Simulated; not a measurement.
Geometry (Å), basis def2-TZVPD:
```xyz
3

F     -1.11635    -0.58425     0.02514
S      0.00367     0.66426    -0.02690
F      1.10983    -0.59665     0.02268
```

Output of a run of the program:

```
WARN dft: RAYON_NUM_THREADS=1 ignored (pool sized by the plan → 1); use --threads N
Functional definition: B3LYP
integrals: 0.04 GiB planned
690 factors; their error is unknown
mean field: 0.49 GiB planned
mean field evaluation 1: about -16266.2387 eV, gradient 3.1e1 eV
mean field evaluation 2: about -16253.3188 eV, gradient 7.2e1 eV
mean field evaluation 4: about -16269.0896 eV, gradient 1.0e0 eV
mean field evaluation 8: about -16269.1263 eV, gradient 1.3e-1 eV
mean field evaluation 16: about -16269.1264 eV, gradient 3.2e-5 eV
mean field -16269.12636365 eV, -597.8793662542 hartree, gradient 3.2e-5 eV, S^2 2.005825; 0 other end points of the search recorded, 0 dependent functions left out
the calculation of the forces begins
reference -16269.12661489 eV, -597.8793754871 hartree; 18, 16 occupied and 108, 110 virtual orbitals, 690 factors
Total energy: -16269.12661489 eV, -597.8793754871 hartree
Atom 0 at    -1.116353    -0.584248     0.025140 Å, force    -0.005984     0.003510    -0.000134 eV/Å
Atom 1 at     0.003672     0.664257    -0.026898 Å, force    -0.000038    -0.006952     0.000282 eV/Å
Atom 2 at     1.109825    -0.596653     0.022678 Å, force     0.006023     0.003443    -0.000147 eV/Å
Dipole moment:     0.002061     0.372936    -0.015101 e Å
```

Write an input that produces this run.

Several could match; the one computed here: 
Input:
```yaml
crystal:
  periodic: [false, false, false]
  atoms:
    - {symbol: F, position_ang: [-1.11635281, -0.58424810, 0.02514002]}
    - {symbol: S, position_ang: [0.00367170, 0.66425688, -0.02689781]}
    - {symbol: F, position_ang: [1.10982535, -0.59665303, 0.02267831]}
basis:
  gaussian:
    orbitals: def2-TZVPD
hamiltonian:
  xc: {name: B3LYP}
magnetization: {spin_polarized: true, initial_magnetization: 2}
output: {forces: true}
```
